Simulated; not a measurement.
**Nudged elastic band run: C$_{2}$H$_{8}$AsN**

input.yaml

```yaml
crystal:
  periodic: [false, false, false]
  atoms:
    - { symbol: C, position_ang: [-1.159506, 1.195701, 0.46327] }
    - { symbol: "N", position_ang: [-0.254189, 0.394578, -0.337644] }
    - { symbol: C, position_ang: [0.58487, -0.478472, 0.44499] }
    - { symbol: As, position_ang: [1.809473, -1.609173, -0.63083] }
    - { symbol: H, position_ang: [-1.789062, 1.81706, -0.192168] }
    - { symbol: H, position_ang: [-0.57824, 1.879831, 1.104316] }
    - { symbol: H, position_ang: [-1.82948, 0.609219, 1.132802] }
    - { symbol: H, position_ang: [-0.77412, -0.149565, -1.025775] }
    - { symbol: H, position_ang: [0.033553, -1.178271, 1.117697] }
    - { symbol: H, position_ang: [1.230838, 0.129156, 1.104481] }
    - { symbol: H, position_ang: [0.689531, -2.162383, -1.512021] }
    - { symbol: H, position_ang: [2.113033, -0.502881, -1.635317] }
basis:
  gaussian: { orbitals: def2-SVP }
hamiltonian:
  xc: r2scan
  dispersion: d4
neb:
  order_check: false
  images: 9
  f_tol: 0.05
  max_iterations: 22
  final_atoms:
    - { symbol: C, position_ang: [-1.15247125, 1.29938822, 0.56902422] }
    - { symbol: "N", position_ang: [-0.50149762, 0.47294451, -0.42791337] }
    - { symbol: C, position_ang: [0.34041157, -0.5555759, 0.13912882] }
    - { symbol: As, position_ang: [1.22342231, -1.55319915, -1.34237268] }
    - { symbol: H, position_ang: [-1.8122659, 2.0304772, 0.07702796] }
    - { symbol: H, position_ang: [-0.393691, 1.86712071, 1.1335148] }
    - { symbol: H, position_ang: [-1.75812566, 0.7324646, 1.31248373] }
    - { symbol: H, position_ang: [-1.19988222, 0.05072973, -1.04006078] }
    - { symbol: H, position_ang: [-0.19426699, -1.30249334, 0.77262858] }
    - { symbol: H, position_ang: [1.10655377, -0.08682045, 0.77817381] }
    - { symbol: H, position_ang: [2.04941264, -2.44596202, -0.42063294] }
    - { symbol: H, position_ang: [2.36910133, -0.56427412, -1.51720115] }
  initial_path:
    images:
      - { positions_ang: [[-1.159506, 1.195701, 0.46327], [-0.254189, 0.394578, -0.337644], [0.58487, -0.478472, 0.44499], [1.809473, -1.609173, -0.63083], [-1.789062, 1.81706, -0.192168], [-0.57824, 1.879831, 1.104316], [-1.82948, 0.609219, 1.132802], [-0.77412, -0.149565, -1.025775], [0.033553, -1.178271, 1.117697], [1.230838, 0.129156, 1.104481], [0.689531, -2.162383, -1.512021], [2.113033, -0.502881, -1.635317]] }
      - { positions_ang: [[-1.14811409, 1.19456465, 0.47337572], [-0.28445036, 0.40305131, -0.36265582], [0.56411071, -0.47635802, 0.39971401], [1.78567817, -1.57454051, -0.72386993], [-1.80295542, 1.8329008, -0.16285151], [-0.55473869, 1.88206006, 1.10374369], [-1.80518115, 0.60396629, 1.1456174], [-0.83047154, -0.14421557, -1.02058407], [0.01852838, -1.18190751, 1.07070429], [1.22628241, 0.12343541, 1.06585548], [0.68317076, -2.26546063, -1.41590042], [2.22484183, -0.45269627, -1.53934785]] }
      - { positions_ang: [[-1.13672218, 1.19342829, 0.48348145], [-0.31471171, 0.41152463, -0.38766764], [0.54335142, -0.47424404, 0.35443802], [1.76188333, -1.53990802, -0.81690985], [-1.81684885, 1.84874161, -0.13353503], [-0.53123737, 1.88428912, 1.10317138], [-1.7808823, 0.59871357, 1.15843281], [-0.88682309, -0.13886614, -1.01539313], [0.00350376, -1.18554401, 1.02371158], [1.22172681, 0.11771481, 1.02722996], [0.67681051, -2.36853826, -1.31977985], [2.33665066, -0.40251155, -1.4433787]] }
      - { positions_ang: [[-1.12533027, 1.19229194, 0.49358717], [-0.34497307, 0.41999794, -0.41267945], [0.52259213, -0.47213007, 0.30916203], [1.7380885, -1.50527553, -0.90994978], [-1.83074227, 1.86458241, -0.10421854], [-0.50773606, 1.88651818, 1.10259907], [-1.75658344, 0.59346086, 1.17124821], [-0.94317463, -0.13351671, -1.0102022], [-0.01152085, -1.18918052, 0.97671887], [1.21717122, 0.11199422, 0.98860443], [0.67045027, -2.47161589, -1.22365927], [2.44845949, -0.35232682, -1.34740955]] }
      - { positions_ang: [[-1.11393836, 1.19115558, 0.5036929], [-0.37523443, 0.42847126, -0.43769127], [0.50183284, -0.47001609, 0.26388605], [1.71429366, -1.47064305, -1.0029897], [-1.84463569, 1.88042322, -0.07490205], [-0.48423475, 1.88874723, 1.10202676], [-1.73228459, 0.58820814, 1.18406362], [-0.99952618, -0.12816729, -1.00501127], [-0.02654547, -1.19281702, 0.92972615], [1.21261563, 0.10627363, 0.94997891], [0.66409003, -2.57469352, -1.1275387], [2.56026831, -0.3021421, -1.2514404]] }
      - { positions_ang: [[-1.10254645, 1.19001923, 0.51379862], [-0.40549578, 0.43694457, -0.46270309], [0.48107354, -0.46790211, 0.21861006], [1.69049883, -1.43601056, -1.09602963], [-1.85852911, 1.89626402, -0.04558557], [-0.46073343, 1.89097629, 1.10145445], [-1.70798574, 0.58295543, 1.19687902], [-1.05587772, -0.12281786, -0.99982033], [-0.04157009, -1.19645353, 0.88273344], [1.20806004, 0.10055304, 0.91135339], [0.65772979, -2.67777115, -1.03141812], [2.67207714, -0.25195737, -1.15547125]] }
      - { positions_ang: [[-1.11253141, 1.21189303, 0.52484374], [-0.42469615, 0.44414456, -0.45574514], [0.45294115, -0.48543687, 0.20271381], [1.59708353, -1.45944828, -1.14529824], [-1.84927647, 1.92310666, -0.02106286], [-0.44732495, 1.88620518, 1.10786652], [-1.71801373, 0.61285727, 1.21999996], [-1.08467862, -0.08810834, -1.00786842], [-0.07210947, -1.21766149, 0.86071247], [1.18775878, 0.06307834, 0.88471747], [0.93606636, -2.63140933, -0.90926108], [2.61148198, -0.31442072, -1.22781723]] }
      - { positions_ang: [[-1.12251637, 1.23376683, 0.53588886], [-0.44389652, 0.45134455, -0.4487872], [0.42480876, -0.50297163, 0.18681756], [1.50366822, -1.48288599, -1.19456685], [-1.84002383, 1.94994929, 0.00345984], [-0.43391646, 1.88143406, 1.11427859], [-1.72804171, 0.6427591, 1.24312091], [-1.11347952, -0.05339882, -1.01591651], [-0.10264885, -1.23886945, 0.8386915], [1.16745753, 0.02560364, 0.85808156], [1.21440293, -2.5850475, -0.78710405], [2.55088682, -0.37688407, -1.30016321]] }
      - { positions_ang: [[-1.13250133, 1.25564063, 0.54693398], [-0.46309689, 0.45854453, -0.44182926], [0.39667636, -0.52050638, 0.17092132], [1.41025292, -1.50632371, -1.24383546], [-1.83077118, 1.97679193, 0.02798255], [-0.42050797, 1.87666294, 1.12069066], [-1.73806969, 0.67266093, 1.26624185], [-1.14228042, -0.01868931, -1.0239646], [-0.13318823, -1.26007742, 0.81667053], [1.14715628, -0.01187105, 0.83144564], [1.4927395, -2.53868567, -0.66494701], [2.49029165, -0.43934742, -1.37250919]] }
      - { positions_ang: [[-1.14248629, 1.27751443, 0.5579791], [-0.48229725, 0.46574452, -0.43487131], [0.36854397, -0.53804114, 0.15502507], [1.31683761, -1.52976143, -1.29310407], [-1.82151854, 2.00363457, 0.05250526], [-0.40709949, 1.87189183, 1.12710273], [-1.74809768, 0.70256277, 1.28936279], [-1.17108132, 0.01602021, -1.03201269], [-0.16372761, -1.28128538, 0.79464956], [1.12685503, -0.04934575, 0.80480972], [1.77107607, -2.49232385, -0.54278998], [2.42969649, -0.50181077, -1.44485517]] }
      - { positions_ang: [[-1.15247125, 1.29938822, 0.56902422], [-0.50149762, 0.47294451, -0.42791337], [0.34041157, -0.5555759, 0.13912882], [1.22342231, -1.55319915, -1.34237268], [-1.8122659, 2.0304772, 0.07702796], [-0.393691, 1.86712071, 1.1335148], [-1.75812566, 0.7324646, 1.31248373], [-1.19988222, 0.05072973, -1.04006078], [-0.19426699, -1.30249334, 0.77262858], [1.10655377, -0.08682045, 0.77817381], [2.04941264, -2.44596202, -0.42063294], [2.36910133, -0.56427412, -1.51720115]] }
```

Launched with:

```bash
$ dft run input.yaml --threads 2 --pin off --max-ram 3072MiB --backend cpu --events-out ev --progress --plain --runs-dir out
```

Output, in part (warnings, iteration lines, the closing report on the highest movable image, with atoms numbered from 0):

```
NEB end point (image 0): max|allowed force component| = 8.625e-3 eV/Å (the criterion of neb.relax_end_points is 1.000e-2)
NEB end point (image 10): max|allowed force component| = 1.119e-2 eV/Å (the criterion of neb.relax_end_points is 1.000e-2)
NEB iter   1: max|band force component| = 1.274e1 eV/Å  barrier→ = 3.7827 eV  barrier← = 3.7453 eV  Δτ_max = 0.2000 Å  (353 SCF iters)
NEB iter   2: max|band force component| = 5.009e0 eV/Å  barrier→ = 2.5470 eV  barrier← = 2.5096 eV  Δτ_max = 0.2000 Å  (289 SCF iters)
NEB iter   3: max|band force component| = 1.754e0 eV/Å  barrier→ = 2.0006 eV  barrier← = 1.9632 eV  Δτ_max = 0.2000 Å  (267 SCF iters)
NEB iter   4: max|band force component| = 1.244e0 eV/Å  barrier→ = 1.5832 eV  barrier← = 1.5458 eV  Δτ_max = 0.1121 Å  (261 SCF iters)
NEB iter   5: max|band force component| = 1.356e0 eV/Å  barrier→ = 1.5982 eV  barrier← = 1.5608 eV  CI = image 4  Δτ_max = 0.1420 Å  (268 SCF iters)
NEB iter   6: max|band force component| = 5.502e-1 eV/Å  barrier→ = 1.7442 eV  barrier← = 1.7068 eV  CI = image 4  Δτ_max = 0.0750 Å  (267 SCF iters)
NEB iter   7: max|band force component| = 3.182e-1 eV/Å  barrier→ = 1.7442 eV  barrier← = 1.7068 eV  CI = image 4  Δτ_max = 0.0381 Å  (268 SCF iters)
NEB iter   8: max|band force component| = 1.684e-1 eV/Å  barrier→ = 1.7400 eV  barrier← = 1.7027 eV  CI = image 4  Δτ_max = 0.0908 Å  (266 SCF iters)
NEB iter   9: max|band force component| = 1.046e-1 eV/Å  barrier→ = 1.7359 eV  barrier← = 1.6985 eV  CI = image 4  Δτ_max = 0.1021 Å  (261 SCF iters)
NEB iter  10: max|band force component| = 1.157e-1 eV/Å  barrier→ = 1.7334 eV  barrier← = 1.6960 eV  CI = image 4  Δτ_max = 0.0237 Å  (259 SCF iters)
NEB iter  11: max|band force component| = 7.211e-2 eV/Å  barrier→ = 1.7330 eV  barrier← = 1.6956 eV  CI = image 4  Δτ_max = 0.0197 Å  (270 SCF iters)
NEB iter  12: max|band force component| = 3.823e-2 eV/Å  barrier→ = 1.7327 eV  barrier← = 1.6953 eV  CI = image 4  Δτ_max = 0.0000 Å  (549 SCF iters)
Total energy: -64520.87794033 eV, -2371.0985304852 hartree
Atom 0 at    -1.235339     1.290680     0.578600 Å, force     0.010923    -0.011155    -0.001578 eV/Å
Atom 1 at    -0.391977     0.568307    -0.353702 Å, force    -0.009209     0.004723    -0.004809 eV/Å
Atom 2 at     0.455360    -0.400576     0.291090 Å, force     0.000384    -0.004193     0.030076 eV/Å
Atom 3 at     1.562003    -1.411747    -0.937760 Å, force     0.002087     0.007235    -0.012068 eV/Å
Atom 4 at    -1.880374     1.991711     0.027816 Å, force    -0.001468     0.003915    -0.000529 eV/Å
Atom 5 at    -0.609159     1.887577     1.263546 Å, force     0.000411     0.001302    -0.001603 eV/Å
Atom 6 at    -1.886947     0.644137     1.210058 Å, force    -0.002921     0.004939    -0.000829 eV/Å
Atom 7 at    -0.940472     0.115298    -1.084292 Å, force     0.002003    -0.003143    -0.000752 eV/Å
Atom 8 at    -0.069120    -1.207100     0.858412 Å, force     0.001837     0.002475    -0.004877 eV/Å
Atom 9 at     1.105047     0.115352     1.018356 Å, force    -0.005362     0.002487     0.000999 eV/Å
Atom 10 at     1.350306    -2.864935    -1.080049 Å, force    -0.001598    -0.011453    -0.001111 eV/Å
Atom 11 at     2.617374    -0.783903    -1.758274 Å, force     0.002913     0.002869    -0.002919 eV/Å
Dipole moment:    -0.236409    -0.009431     0.127675 e Å
```

The forces met the threshold. A vibrational analysis at the climbing image gives one clearly imaginary mode, 910i cm⁻¹: a first-order saddle point.

Final band (atoms are numbered from 1 in the order of the input):

| image | path coordinate (Å) | energy (kcal/mol) | height of As4 over the plane of its neighbours (Å) |
| --- | --- | --- | --- |
| 0 | 0.00 | 0.0 | 0.90 |
| 1 | 0.45 | 0.8 | 0.87 |
| 2 | 0.90 | 3.8 | 0.79 |
| 3 | 1.36 | 16.9 | 0.50 |
| 4 | 1.81 | 40.0 | 0.00 |
| 5 | 2.12 | 26.0 | -0.35 |
| 6 | 2.44 | 8.5 | -0.66 |
| 7 | 2.75 | 2.8 | -0.81 |
| 8 | 3.06 | 1.4 | -0.86 |
| 9 | 3.38 | 1.0 | -0.88 |
| 10 | 3.69 | 0.9 | -0.88 |

Time of the run: 12 min on 2 threads of AMD EPYC 7R43 64-Core Processor (Zen 3) (shared host), peak memory 0.19 GiB.
